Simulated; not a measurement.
Vertical singlet–triplet gap (eV) of eight compounds of closed-shell metals: PBE beside PBE0, computed with an electronic-structure code for isolated molecules in the bases named; differences from unrounded values. The eight are the first of their class met in an unordered collection, after screening for sound electronic states; none was chosen by its value. Functionals give these values as differences of separate SCF runs (ΔSCF), EOM-CCSD as a root; each molecule has one DFT geometry for both levels.

```tsv
molecule	basis	PBE0	PBE	difference
Al(Cl)2(SMe) (CH3AlCl2S), SMILES C[S][Al]([Cl])[Cl]	def2-SVPD	4.98	4.74	-0.24
Zn(F)(Et) (C2H5FZn), SMILES C[CH2][Zn][F]	def2-SVPD	5.54	5.38	-0.17
Al(Cl)2(Me)(OH2) (CH₅AlCl₂O), SMILES O.[CH3][Al]([Cl])[Cl] (of its parts, which are bonded in the computed structure), neutral, multiplicity 1	def2-SVPD	6.71	6.05	-0.66
BrH₃OSiZn, SMILES [O]([Zn][Br])[SiH3]	def2-SVPD	5.15	[?]	[?]
Al(H)(vinyl)(OMe) (C3H7AlO), SMILES C=[CH][AlH][O]C	def2-SVPD	3.98	4.10	0.12
H6MgO2Si2, SMILES [SiH3][O][Mg][O][SiH3]	def2-SVPD	5.19	4.44	-0.75
Ga(F)2(OH)(NH3) (F2GaH4NO), SMILES N.[OH][Ga]([F])[F] (of its parts, which are bonded in the computed structure), neutral, multiplicity 1	def2-SVPD	6.49	[?]	[?]
C₃H₈Mg, SMILES C[CH2][Mg][CH3]	def2-SVPD	3.95	[?]	[?]
```

Task: Complete the blanks. (An estimate is asked for; the answer gives what the named calculation found.)

Result: 
- Ga(F)2(OH)(NH3) (F2GaH4NO), SMILES N.[OH][Ga]([F])[F] (of its parts, which are bonded in the computed structure), neutral, multiplicity 1, PBE: 6.05
- Ga(F)2(OH)(NH3) (F2GaH4NO), SMILES N.[OH][Ga]([F])[F] (of its parts, which are bonded in the computed structure), neutral, multiplicity 1, difference: -0.44
- BrH₃OSiZn, SMILES [O]([Zn][Br])[SiH3], PBE: 4.50
- BrH₃OSiZn, SMILES [O]([Zn][Br])[SiH3], difference: -0.65
- C₃H₈Mg, SMILES C[CH2][Mg][CH3], PBE: 3.68
- C₃H₈Mg, SMILES C[CH2][Mg][CH3], difference: -0.27

PBE lies below PBE0 in 7 and above it in 1 of the eight; the mean signed difference is -0.38 and the largest -0.75 eV.
